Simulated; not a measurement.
Species: Lv. Configuration: [Rn] 5f14 6d10 7s2 7p4 (a chosen configuration; the ground configuration is not known). Calculated with a radial shooting solver on a logarithmic mesh with Libxc functionals: scalar-relativistic Kohn-Sham, LDA (Slater exchange, Perdew-Wang correlation), spin-unpolarised, spherical densities, finite nucleus; Fermi nuclear charge, rms radius 6.12 fm (estimated from 0.836 A^(1/3) + 0.57 fm).

Local quantities along the radius. ELF = 1/(1 + alpha^2) is the electron localisation function; alpha = (tau - tau_W)/tau_unif compares the Pauli kinetic energy density with that of the uniform gas; -r V(r) is the screened charge that the Kohn-Sham potential presents (atomic units). tau is taken from the large components.

r (bohr),ELF,alpha,-r V(r)
0.0009642,1.000,0.01683,115.0
0.001328,0.999,0.02351,114.7
0.001814,0.999,0.03451,114.2
0.002498,0.997,0.05525,113.5
0.00344,0.991,0.09765,112.7
0.004738,0.964,0.1941,111.5
0.006524,0.844,0.4303,110.0
0.008985,0.530,0.9422,108.0
0.01237,0.333,1.414,105.5
0.01704,0.472,1.058,102.3
0.02328,0.715,0.6318,98.38
0.03206,0.729,0.6098,93.41
0.04415,0.442,1.124,87.41
0.0608,0.408,1.205,80.28
0.08372,0.683,0.6820,72.05
0.1153,0.510,0.9795,62.91
0.1588,0.405,1.213,53.15
0.2187,0.698,0.6572,43.24
0.2987,0.409,1.202,34.11
0.4114,0.479,1.042,25.48
0.5665,0.617,0.7883,17.79
0.7802,0.434,1.141,11.72
1.074,0.549,0.9060,7.325
1.48,0.515,0.9698,4.345
2.038,0.441,1.126,2.510
2.806,0.470,1.062,1.477
3.834,0.455,1.094,0.9360
5.279,0.212,1.925,0.5965
7.27,0.021,6.848,0.3289
10.01,0.000,52.78,0.1314

On this mesh the ELF has minima near r = 0.012, 0.052, 0.14, 0.35, 0.78 bohr, which separate the shells, and maxima near 0.027 (0.76), 0.084 (0.68), 0.22 (0.70), 0.48 (0.64), 1.3 (0.56), 3.3 (0.48).

The calculation behind this took 0.25 s of wall time on one thread (processor not recorded).
